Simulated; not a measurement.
Task: The mendelevium ion Md85+, 16 electrons, occupied as [Ne] 3s2 3p4. All-electron calculation, Dirac Kohn-Sham, relativistic LDA (MacDonald-Vosko exchange, VWN5 correlation), spin-unpolarised, spherical densities, finite nucleus; open shells fill j = l - 1/2 first; Fermi nuclear charge, rms radius 5.89 fm (estimated from 0.836 A^(1/3) + 0.57 fm). Program: a radial shooting solver on a logarithmic mesh with Libxc functionals.

Spin-orbit splittings of the eigenvalues, e(l+1/2) - e(l-1/2), with zeta = 2 splitting/(2l+1) and mean radii in bohr:

shell  occ.  splitting (eV)  zeta (eV)  <r> j=l-1/2  <r> j=l+1/2
2p        6               ?          ?      0.03867      0.04982
3p        4            1682       1121       0.1117       0.1287

Estimate the 2p splitting.

Result: 6160 eV (zeta = 4107 eV).

Run time: the calculation behind this needed 0.05 s of wall time on one thread (processor not recorded).
